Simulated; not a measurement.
The numbers below are computed, except where a source is named.
Species: Hf4+. Configuration: [Xe] 4f14. Level of theory: scalar-relativistic Kohn-Sham, r2SCAN, spin-polarised, spherical densities, finite nucleus; meta-GGA in the generalised Kohn-Sham scheme; Fermi nuclear charge, rms radius 5.347 fm (a radial shooting solver on a logarithmic mesh with Libxc functionals).

Local quantities along the radius. ELF = 1/(1 + alpha^2) is the electron localisation function; alpha = (tau - tau_W)/tau_unif compares the Pauli kinetic energy density with that of the uniform gas (summed over spins). tau is taken from the large components.

r (bohr),ELF,alpha
0.001074,0.999,0.02376
0.001432,0.999,0.02531
0.00191,0.999,0.02791
0.002527,0.999,0.03198
0.003371,0.999,0.03879
0.004496,0.997,0.05032
0.005996,0.995,0.07107
0.007997,0.988,0.1115
0.01067,0.962,0.1984
0.01423,0.862,0.3994
0.01898,0.588,0.8373
0.02511,0.349,1.366
0.03349,0.395,1.238
0.04466,0.644,0.7443
0.05957,0.742,0.5904
0.07945,0.552,0.9009
0.106,0.341,1.389
0.1413,0.578,0.8550
0.1885,0.725,0.6164
0.2494,0.402,1.220
0.3327,0.338,1.401
0.4437,0.695,0.6617
0.5918,0.624,0.7768
0.7893,0.365,1.320
1.053,0.457,1.089
1.404,0.612,0.7969
1.873,0.426,1.161
2.478,0.080,3.389
3.305,0.002,22.05
4.408,0.000,375.5

On this mesh the ELF has minima near r = 0.029, 0.11, 0.29, 0.91 bohr, which separate the shells, and maxima near 0.060 (0.74), 0.19 (0.72), 0.51 (0.71), 1.4 (0.61).

Cost: the run behind this took 0.26 s of wall time on one thread of Arm Neoverse V2. The host was shared with other jobs.
